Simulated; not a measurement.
Reaction (formal exchange of groups at the Al–Zn bond): `[CH3][AlH][Zn][CH3]` + `COC` → `CO[CH2][AlH][CH3]` + `[CH3][ZnH]`

Computed with an electronic-structure code on PBE0-D4/def2-TZVP structures; ΔE is electronic, products minus reactants. CCSD(T)/CBS adds triple-zeta CCSD(T) − MP2 to the extrapolated MP2 energy (def2 sets, frozen cores). Functionals use def2-TZVPP. HSE06 is defined as in plane-wave codes. Scalar relativity is left out up to krypton. Each species was taken in one conformer, which may not be the lowest.

`[CH3][AlH][Zn][CH3]`:

Cartesian coordinates in Å:
```
C -0.915 0.933 2.413
Al -0.946 -0.507 1.077
Zn 0.366 -0.484 -1.065
C 1.394 -0.464 -2.741
H -1.917 1.368 2.512
H -0.659 0.533 3.401
H -0.220 1.744 2.185
H -1.901 -1.740 1.449
H 1.808 0.529 -2.938
H 0.764 -0.739 -3.593
H 2.227 -1.172 -2.700
```

`COC`:

Z-matrix (Å, degrees):
```
C
O 1 1.399
H 1 1.090 2 107.7
H 1 1.100 2 111.6 3 119.4
H 1 1.100 2 111.6 3 -119.4
C 2 1.399 1 112.1 3 -180.0
H 6 1.100 2 111.6 1 60.6
H 6 1.090 2 107.7 1 -179.9
H 6 1.100 2 111.6 1 -60.5
```

`CO[CH2][AlH][CH3]`:

Z-matrix (Å, degrees):
```
C
O 1 1.393
H 1 1.100 2 111.7
H 1 1.091 2 108.1 3 -119.8
H 1 1.104 2 111.8 3 120.9
C 2 1.421 1 111.8 3 -62.2
Al 6 1.988 2 114.3 1 -73.6
H 6 1.103 2 110.4 1 55.1
H 6 1.099 2 106.1 1 168.0
C 7 1.951 6 121.3 2 -6.3
H 7 1.595 6 117.7 2 176.7
H 10 1.093 7 112.2 6 -10.6
H 10 1.096 7 110.6 6 109.6
H 10 1.094 7 111.5 6 -132.3
```

`[CH3][ZnH]`:

Cartesian coordinates in Å:
```
C -0.133 -0.496 0.487
Zn 0.232 0.864 -0.849
H 0.794 -0.886 0.915
H -0.735 -0.091 1.306
H -0.681 -1.336 0.053
H 0.523 1.946 -1.912
```

Problem. Is it downhill or uphill in electronic energy at CCSD(T)/CBS, and by how much? (Best estimate.)

Solution. The program gave: Uphill: ΔE = +46.9 kJ/mol.

Problem. What do these levels give: revPBE-D4, B97M-V, PBE0-D4, CAM-B3LYP-D4, B2PLYP, HSE06, BHLYP, RPA@PBE/def2-TZVPP, CCSD(T)/def2-SVP, SCS-MP2/def2-TZVPP, SCS-MP2/def2-QZVPP, CCSD/CBS(def2)? (Best estimate.)

Solution. The program gave: revPBE-D4 42.6, B97M-V 36.1, PBE0-D4 48.3, CAM-B3LYP-D4 38.8, B2PLYP 46.6, HSE06 52.8, BHLYP 52.3, RPA@PBE/def2-TZVPP 42.4, CCSD(T)/def2-SVP 52.6, SCS-MP2/def2-TZVPP 43.3, SCS-MP2/def2-QZVPP 44.1, CCSD/CBS(def2) 49.2 kJ/mol.

Largest T1 diagnostic among the species: 0.014.

From r2SCAN to r2SCAN0 (25 % exact exchange), in def2-TZVPP and without D4, ΔE moves by +4.1 kJ/mol. In def2-TZVPP, CCSD(T) changes the Hartree–Fock value by −15.9 kJ/mol (the triples alone add −2.3 kJ/mol) and MP2 changes it by −21.1 kJ/mol. The D4 term adds −8.1 kJ/mol with B3LYP and −4.5 kJ/mol with PBE0; it sums over pairs of atoms, weighted by their polarisabilities, and B3LYP, whose exchange is more repulsive, gets the larger term.

B3LYP here is the variant with VWN-RPA as its local correlation; programs differ in this.

Wall-clock times of runs on species here (6 to 14 atoms): revPBE-D4/def2-TZVPP single point (4 runs), 0.75 to 2.7 s each; PBE0-D4/def2-TZVPP single point (4 runs), 1 to 3.7 s each; B3LYP-D4/def2-TZVPP single point (4 runs), 1.3 to 6.5 s each; CCSD(T)/def2-SVP single point (2 runs), 0.8 to 13 s each; MP2/def2-QZVPP single point (2 runs), 7 to 31 s each; CCSD(T)/def2-TZVPP single point (2 runs), 17 s to 4.5 min each. They ran on 4 threads of various AMD EPYC and Arm Neoverse processors (where recorded). Some hosts were shared, so the times are rough. The program was a development build.
